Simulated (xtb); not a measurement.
xtb input (GFN2-xTB):

```bash
xtb mol.xyz --gfn 2 --sp --chrg 1 --uhf 0
```
mol.xyz:
```
7

C      1.07587576    -0.40111956    -0.01394743
N     -0.12323406     0.39743201     0.15570559
C     -1.27255696     0.10626332    -0.14493224
H      1.78042377     0.15176806    -0.63619520
H      1.53992040    -0.54887034     0.96180725
H      0.86391878    -1.37062762    -0.47092479
H     -2.14153733     0.75484330     0.00865159
```

Output:

```
           -------------------------------------------------
          |                Calculation Setup                |
           -------------------------------------------------

           -------------------------------------------------
          |                 G F N 2 - x T B                 |
           -------------------------------------------------

        Reference                      10.1021/acs.jctc.8b01176
      * Hamiltonian:
        H0-scaling (s, p, d)           1.850000    2.230000    2.230000
        zeta-weighting                 0.500000
      * Dispersion:
        s8                             2.700000
        a1                             0.520000
        a2                             5.000000
        s9                             5.000000
      * Repulsion:
        kExp                           1.500000    1.000000
        rExp                           1.000000
      * Coulomb:
        alpha                          2.000000
        third order                    shell-resolved
        anisotropic                    true
        a3                             3.000000
        a5                             4.000000
        cn-shift                       1.200000
        cn-exp                         4.000000
        max-rad                        5.000000

          ...................................................
          :                      SETUP                      :
          :.................................................:
          :  # basis functions                  16          :
          :  # atomic orbitals                  16          :
          :  # shells                           10          :
          :  # electrons                        16          :
          :  max. iterations                   250          :
          :  Hamiltonian                  GFN2-xTB          :
          :  restarted?                      false          :
          :  GBSA solvation                  false          :
          :  PC potential                    false          :
          :  electronic temp.          300.0000000     K    :
          :  accuracy                    1.0000000          :
          :  -> integral cutoff          0.2500000E+02      :
          :  -> integral neglect         0.1000000E-07      :
          :  -> SCF convergence          0.1000000E-05 Eh   :
          :  -> wf. convergence          0.1000000E-03 e    :
          :  Broyden damping             0.4000000          :
          :  net charge                          1          :
          :  unpaired electrons                  0          :
          ...................................................

 iter      E             dE          RMSdq      gap      omega  full diag
   1     -8.6936308 -0.869363E+01  0.681E+00    4.18       0.0  T
   2     -8.6749432  0.186876E-01  0.601E+00    3.66       1.0  T
   3     -8.7970786 -0.122135E+00  0.273E+00    2.69       1.0  T
   4     -8.7982728 -0.119426E-02  0.178E+00    2.91       1.0  T
   5     -8.8130393 -0.147665E-01  0.213E-01    2.55       1.0  T
   6     -8.8127003  0.338947E-03  0.303E-01    2.68       1.0  T
   7     -8.8131572 -0.456868E-03  0.120E-01    2.60       1.0  T
   8     -8.8132608 -0.103627E-03  0.766E-03    2.63       4.9  T
   9     -8.8132611 -0.303984E-06  0.307E-03    2.63      12.3  T
  10     -8.8132612 -0.679356E-07  0.360E-04    2.63     105.0  T
  11     -8.8132612 -0.166702E-09  0.102E-04    2.63     370.3  T

   *** convergence criteria satisfied after 11 iterations ***

         #    Occupation            Energy/Eh            Energy/eV
      -------------------------------------------------------------
         1        2.0000           -0.9489847             -25.8232
         2        2.0000           -0.8916636             -24.2634
         3        2.0000           -0.8162371             -22.2109
         4        2.0000           -0.8053962             -21.9159
         5        2.0000           -0.8051791             -21.9100
         6        2.0000           -0.7679711             -20.8976
         7        2.0000           -0.7061519             -19.2154
         8        2.0000           -0.7026610             -19.1204 (HOMO)
         9                         -0.6059310             -16.4882 (LUMO)
        10                         -0.5411422             -14.7252
        11                         -0.2272862              -6.1848
        12                         -0.0659268              -1.7940
        13                         -0.0258610              -0.7037
       ...                                ...                  ...
        16                          0.3457257               9.4077
      -------------------------------------------------------------
                  HL-Gap            0.0967301 Eh            2.6322 eV
             Fermi-level           -0.6542960 Eh          -17.8043 eV

 SCC (total)                   0 d,  0 h,  0 min,  0.003 sec
 SCC setup                      ...        0 min,  0.000 sec (  4.039%)
 Dispersion                     ...        0 min,  0.000 sec (  1.203%)
 classical contributions        ...        0 min,  0.000 sec (  0.862%)
 integral evaluation            ...        0 min,  0.000 sec ( 10.770%)
 iterations                     ...        0 min,  0.002 sec ( 56.305%)
 molecular gradient             ...        0 min,  0.001 sec ( 21.534%)
 printout                       ...        0 min,  0.000 sec (  4.924%)

         :::::::::::::::::::::::::::::::::::::::::::::::::::::
         ::                     SUMMARY                     ::
         :::::::::::::::::::::::::::::::::::::::::::::::::::::
         :: total energy              -8.676679631947 Eh    ::
         :: gradient norm              0.195808383429 Eh/a0 ::
         :: HOMO-LUMO gap              2.632159223592 eV    ::
         ::.................................................::
         :: SCC energy                -8.813261141565 Eh    ::
         :: -> isotropic ES            0.123599540628 Eh    ::
         :: -> anisotropic ES         -0.018495182317 Eh    ::
         :: -> anisotropic XC          0.017437882554 Eh    ::
         :: -> dispersion             -0.001594637396 Eh    ::
         :: repulsion energy           0.136581509618 Eh    ::
         :: add. restraining           0.000000000000 Eh    ::
         :: total charge               1.000000000000 e     ::
         :::::::::::::::::::::::::::::::::::::::::::::::::::::

           -------------------------------------------------
          |                Property Printout                |
           -------------------------------------------------

    * Orbital Energies and Occupations

         #    Occupation            Energy/Eh            Energy/eV
      -------------------------------------------------------------
         1        2.0000           -0.9489847             -25.8232
         2        2.0000           -0.8916636             -24.2634
         3        2.0000           -0.8162371             -22.2109
         4        2.0000           -0.8053962             -21.9159
         5        2.0000           -0.8051791             -21.9100
         6        2.0000           -0.7679711             -20.8976
         7        2.0000           -0.7061519             -19.2154
         8        2.0000           -0.7026610             -19.1204 (HOMO)
         9                         -0.6059310             -16.4882 (LUMO)
        10                         -0.5411422             -14.7252
        11                         -0.2272862              -6.1848
        12                         -0.0659268              -1.7940
        13                         -0.0258610              -0.7037
        14                         -0.0182268              -0.4960
Note: The following floating-point exceptions are signalling: IEEE_UNDERFLOW_FLAG IEEE_DENORMAL
normal termination of xtb
        15                         -0.0128593              -0.3499
        16                          0.3457257               9.4077
      -------------------------------------------------------------
                  HL-Gap            0.0967301 Eh            2.6322 eV
             Fermi-level           -0.6542960 Eh          -17.8043 eV

     #   Z          covCN         q      C6AA      α(0)
     1   6 C        3.696    -0.092    22.432     6.775
     2   7 N        1.818     0.184    18.761     6.418
     3   6 C        1.850     0.113    28.355     8.602
     4   1 H        0.924     0.179     1.211     1.721
     5   1 H        0.924     0.179     1.211     1.721
     6   1 H        0.924     0.182     1.195     1.709
     7   1 H        0.924     0.254     0.860     1.451

 Mol. C6AA /au·bohr⁶  :        345.488585
 Mol. C8AA /au·bohr⁸  :       7921.579448
 Mol. α(0) /au        :         28.396558

Wiberg/Mayer (AO) data.
largest (>0.10) Wiberg bond orders for each atom

 ---------------------------------------------------------------------------
     #   Z sym  total        # sym  WBO       # sym  WBO       # sym  WBO
 ---------------------------------------------------------------------------
     1   6 C    3.881 --     2 N    1.024     4 H    0.916     5 H    0.916
                             6 H    0.899     3 C    0.111
     2   7 N    3.703 --     3 C    2.637     1 C    1.024
     3   6 C    3.780 --     2 N    2.637     7 H    0.892     1 C    0.111
     4   1 H    0.968 --     1 C    0.916
     5   1 H    0.968 --     1 C    0.916
     6   1 H    0.967 --     1 C    0.899
     7   1 H    0.935 --     3 C    0.892
 ---------------------------------------------------------------------------

Topologies differ in total number of bonds
Writing topology from bond orders to xtbtopo.mol

molecular dipole:
                 x           y           z       tot (Debye)
 q only:       -0.110      -0.012      -0.022
   full:       -0.308      -0.048      -0.067       0.811
molecular quadrupole (traceless):
                xx          xy          yy          xz          yz          zz
 q only:        6.970      -3.827      -2.748       0.012       0.088      -4.222
  q+dip:        7.617      -3.492      -2.861       0.366       0.407      -4.755
   full:        6.672      -3.611      -2.482       0.071       0.261      -4.191

           -------------------------------------------------
          | TOTAL ENERGY               -8.676679631947 Eh   |
          | GRADIENT NORM               0.195808383429 Eh/α |
          | HOMO-LUMO GAP               2.632159223592 eV   |
           -------------------------------------------------

------------------------------------------------------------------------
------------------------------------------------------------------------
 total:
 SCF:
```

This state (charge 1, singlet) is run at the relaxed geometry of the species with charge 0 and multiplicity 2.
